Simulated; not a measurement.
Values are calculated unless marked as measured or tabulated.
Ionisation ladder of niobium, from Nb I to Nb IV. Each ion is in the ground configuration listed by NIST, and IE = E(next ion) - E(this ion). Level of theory: scalar-relativistic Kohn-Sham, LDA (Slater exchange, Perdew-Wang correlation), spin-polarised, spherical densities, finite nucleus; open shells are filled with parallel spins first (spin-orbit coupling, left out, can overturn this in heavy ions); Fermi nuclear charge, rms radius 4.324 fm (a radial shooting solver on a logarithmic mesh with Libxc functionals).

species  configuration  E (hartree)  IE, Delta-SCF (eV)  -e(HOMO) (eV)   HOMO  <r> HOMO (bohr)  IE, NIST (eV)       kind  error (eV)
Nb I      [Kr] 4d4 5s1  -3815.59759               7.402          3.811  4d up             2.19          6.759       exp.      +0.643
Nb II         [Kr] 4d4  -3815.32557              15.036         10.277  4d up             2.04         14.320  semi-emp.      +0.716
Nb III        [Kr] 4d3  -3814.77301              25.652         20.088  4d up             1.85         25.040  semi-emp.      +0.612
Nb IV         [Kr] 4d2  -3813.83034              37.624         31.440  4d up             1.71          37.61       exp.      +0.013

Reference values: NIST Atomic Spectra Database (exp. = measured, semi-emp. = semi-empirical, theory = theoretical value adopted there). The ionisation energy per charge of the ion left behind rises most, in proportion, at Nb III ([Kr] 4d3), from 7.518 to 8.551 eV. Against the entries that are not theoretical the mean signed error is +4.2 % and the largest +9.5 %. Open shells are spherical and high-spin; term and fine-structure splittings are not resolved.

Time and hardware: 5 timed runs behind this took 0.19 to 3.9 s of wall time each (median 0.2 s), on one thread (processor not recorded).
